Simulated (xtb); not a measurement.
C8H10, charge -1, doublet, at a GFN2-xTB geometry (a state made from the parent by changing its charge; the spin is typed, not shown lowest). Base run: GFN1-xTB (xtb 6.7.1).

Input for xtb:
```
$ xtb mol.xyz --gfn 1 --chrg -1 --uhf 1 --json

# file mol.xyz
18

C      2.91968377     0.09169593     0.07844801
C      1.42264823     0.03015160     0.05995341
C      0.69035620     0.65414483    -1.03610112
C     -0.68919233     0.59633661    -1.04766472
C     -1.42259562    -0.03126967    -0.06062509
C     -2.91978473    -0.08955007    -0.07715889
C     -0.69030277    -0.65528061     1.03541880
C      0.68923555    -0.59725524     1.04711285
H      3.36046027    -0.37049658    -0.81732865
H      3.28828177     1.12815315     0.10699217
H      3.32006758    -0.42760933     0.95232108
H      1.24037784     1.15406800    -1.82650014
H     -1.22498591     1.06829562    -1.87529669
H     -3.29007885    -1.12549698    -0.08139276
H     -3.35991395     0.39442598     0.80770058
H     -3.31926007     0.41044532    -0.96263240
H     -1.24027005    -1.15635911     1.82512375
H      1.22503158    -1.06926625     1.87471358
```

Variants of this job, named by their change:

| change | ΔE vs base (kcal/mol) | SCF cycles |
|---|---|---|
| base | 0.000 | 11 |
| charge = 1; multiplicity = 2 | 421.5 | 10 |
| charge = -2; multiplicity = 1 | 37.24 | 12 |
| charge = 0; multiplicity = 3 | 190.1 | 10 |
| charge = -1; multiplicity = 4 | 107.7 | 11 |
| charge = 0; multiplicity = 1 | 98.9 | 8 |
| charge = -1; multiplicity = 6 | 279.9 | 28 |

All states are at the same geometry, so the differences are vertical. In GFN-xTB differences between charges lack an empirical shift and aren't ionisation energies, and spin states lack spin polarisation.
